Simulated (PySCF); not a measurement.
C2H10O2Si2, SMILES O([Si@](O)(C)[SiH3])C.

Geometry: TPSSh-D3(BJ)/def2-SVP. The structure was generated by enumeration; whether it is a known compound was not checked. The values are those of a single conformer.

Two levels are set side by side: PBE/def2-TZVP (PySCF) and PBE0/def2-TZVP (PySCF). Same geometry, gas phase. Differences are taken from unrounded values.

```tsv
quantity	PBE0	PBE	PBE minus PBE0
orbital gap (eV)	7.69	5.52	-2.17
highest occupied level (eV)	-7.42	-6.13	1.29
lowest empty level (eV)	0.27	-0.61	-0.88
dipole moment (D)	2.26	2.20	-0.05
mean polarisability (bohr³)	85.9	89.8	3.9
```

PBE's occupied levels lie high since its potential decays too fast outside the molecule; exact exchange lowers them and widens the gap. PBE's more diffuse valence density responds more strongly to a field. Differences between two approximate levels are no errors against the true value.

Rough cost on one machine, each run with all the roots and properties that it gave: PBE0 against PBE within a factor of 2.
